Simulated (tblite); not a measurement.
Species: C5H5F3O.
Z-matrix (Å and degrees, GFN2-xTB geometry), rows numbered from 1:
```
C 
C   1  1.3267
C   2  1.4605  1  123.38
O   3  1.3745  2  114.19  1     1.22
C   4  1.3769  3  120.51  2  -171.75
F   5  1.3677  4  110.94  3    65.13
C   3  1.3376  2  119.63  1  -178.70
F   7  1.3345  3  122.42  2     0.06
F   7  1.3329  3  128.44  2  -179.00
H   1  1.0753  2  121.22  3   179.97
H   1  1.0758  2  121.37  3     0.07
H   2  1.0795  1  121.53  3  -179.97
H   5  1.0960  4  106.21  3  -178.60
H   5  1.0992  4  114.13  3   -55.73
```

Method: GFN2-xTB as coded in tblite; computed harmonic values from a numerical Hessian at the method's own geometry, unscaled. This tight-binding method is rough: wavenumbers can miss measured ones by several per cent, in bad cases by 10 to 20. One conformer, not necessarily the lowest.

Harmonic wavenumbers (cm⁻¹): 45.8, 85.3, 100.6, 166.4, 189.5, 235.2, 301.5, 370.5, 389.9, 439.0, 483.7, 508.0, 624.0, 684.5, 724.4, 894.9, 985.2, 993.3, 1003.9, 1035.0, 1103.5, 1112.9, 1180.1, 1225.4, 1241.3, 1297.9, 1317.2, 1386.6, 1440.0, 1665.1, 1731.6, 2907.5, 2957.4, 3094.3, 3121.1, 3154.7.

A = 1841, B = 1531, C = 896.4 MHz; mass 138.029 u (most abundant isotopes); point group C1, symmetry number 1.

**Question.** Zero-point energy?

**Answer.** ½Σν̃ = 20099 cm⁻¹ = 240.43 kJ/mol.

**Question.** Give the ideal-gas entropy at 298.15 K and 1 bar in the rigid-rotor, harmonic-oscillator model (classical rotation).

**Answer.** Translation 170.31, rotation 122.31, vibration 109.88: S = 402.5 J/(mol K).

**Question.** And Cp and H(298.15 K) − H(0)?

**Answer.** Cp = 143.44 J/(mol K), of which vibrations give 110.18 (their classical limit is 36 R = 299.3); H(298.15 K) − H(0) = 27.12 kJ/mol without the zero-point energy, 17.20 from vibrations.

**Question.** Which modes carry the vibrational entropy at 298.15 K?

**Answer.** 45.8 cm⁻¹: 20.88; 85.3 cm⁻¹: 15.75; 100.6 cm⁻¹: 14.40; 166.4 cm⁻¹: 10.36; 189.5 cm⁻¹: 9.34; 235.2 cm⁻¹: 7.69 J/(mol K); the other 30 give 31.44 together.

**Question.** How do the functions run with temperature in this model?

**Answer.** 
```csv
T (K),S (J/(mol K)),Cp (J/(mol K)),H − H(0) (kJ/mol),G − H(0) (kJ/mol),ln q(vib)
150,322.7,93.7,9.49,-38.92,2.76
250,378.6,127.8,20.58,-74.08,5.15
400,449.0,173.9,43.31,-136.29,8.61
600,528.6,218.7,82.90,-234.29,12.97
900,625.7,258.6,155.08,-408.01,18.91
```

q(vib) and H(0) count from the zero-point level.

Hindered rotation and anharmonicity are outside this model. Other conformers, if any are populated, would add a mixing term that is left out. The structure is chiral; the term R ln 2 for an equal mix with its mirror image is left out.

Run time: the GFN2-xTB harmonic vibrations run behind this (14 atoms in its input) took 0.64 s of wall time on one thread of Arm Neoverse N1, with a peak memory of 0.18 GiB. The host was shared, so the time is rough.
